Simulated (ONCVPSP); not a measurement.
Before and after: ONCV potential for uranium

```
Element                 : U (Z = 92)
Generator               : ONCVPSP 4.0.1
Type                    : optimised norm-conserving Vanderbilt (ONCV)
Functional              : PBE
Relativity              : scalar-relativistic
Frozen core             : [Xe] 4f14 5d10
Valence charge          : 14
Reference configuration : 5f3 6s2 6p6 6d1 7s1.5 (charge +0.5)
Partial waves           : 6s+7s: rc 2.45 bohr, ncon 3, nbas 8, qcut 4.6 1/bohr, 2 projectors; 6p: rc 2.90 bohr, ncon 4, nbas 8, qcut 5.7 1/bohr, 2 projectors, debl 3.3 Ha; 6d: rc 3.10 bohr, ncon 5, nbas 8, qcut 3.3 1/bohr, 2 projectors, debl 3.9 Ha; 5f: rc 1.30 bohr, ncon 3, nbas 7, qcut 8.2 1/bohr, 2 projectors, debl 1 Ha
Local potential         : polynomial inside 1.20 bohr (lpopt 4, dvloc0 2 Ha)
Core correction         : none
```

Change: d: rc 4.48.

Cutoffs: the cutoffs (Ha) at which the residual kinetic energy of the hardest occupied pseudo-wave falls to 1 and 0.1 mHa per electron; they do not see the model core or the augmentation charge, which bear on the density cutoff. Errors are all-electron minus pseudo energies relative to the spin-unpolarised reference configuration.

**Question.** What does the change do?

**Answer.** The potential gets neither clearly harder nor softer (118 Ha and 190 Ha → 118 Ha and 190 Ha); both files keep a bound ghost (s); the lowest positive-energy flag moves from p at 91.1 eV to d at 40.8 eV; of the 4 tests that both files solve, the error grows in 2 and shrinks in 2 by more than 15 % and 0.3 meV (median size 4.8 → 5.0 meV).

| quantity | base | changed |
| --- | --- | --- |
| cutoff, loose | 118 Ha | 118 Ha |
| cutoff, tight | 190 Ha | 190 Ha |
| loose cutoff by channel | s 7.0 Ha, p 5.6 Ha, d 4.6 Ha, f 118 Ha | s 7.0 Ha, p 5.6 Ha, d 3.9 Ha, f 118 Ha |
| bound ghosts | s | s |
| GHOST(+) flags under 300 eV | p at 91.1 eV, d at 156.3 eV | d at 40.8 eV, p at 91.1 eV, d at 110.8 eV |
| error for 5f3 6s2 6p6 6d1 7s2, meV [ΔE -2.72 eV] | +1.6 | -0.9 |
| error for 5f3 6s2 6p6 6d1 7s1, meV [ΔE 3.99 eV] | -2.1 | -6.0 |
| error for 5f3 6s2 6p6 6d1 7s0, meV [ΔE 16.03 eV] | -7.5 | -53 |
| error for 5f4 6s2 6p6 6d1 7s0, meV [ΔE 5.25 eV] | +15 | -4.1 |
| s: phases at 2.49 bohr within 0.05 rad from the reference energy up to (Ha; the scan ends near 5) | 4.1 | 4.1 |
| p: phases at 2.94 bohr within 0.05 rad from the reference energy up to (Ha; the scan ends near 5) | 3.2 | 3.2 |
| f: phases at 1.32 bohr within 0.05 rad from the reference energy up to (Ha; the scan ends near 5) | to the end of the scan | to the end of the scan |

 A true bound ghost makes a file unfit for plane-wave use even where its test errors are small: the radial tests pick states by their node count and pass the ghost by.

The phases are scanned on a grid, which can step over a narrow ghost, so a range of agreement may be shorter than given.

Time and hardware: of two timed runs behind this, the shorter took 8.1 s of wall time and the longer 8.3 s, on one thread (processor not recorded).
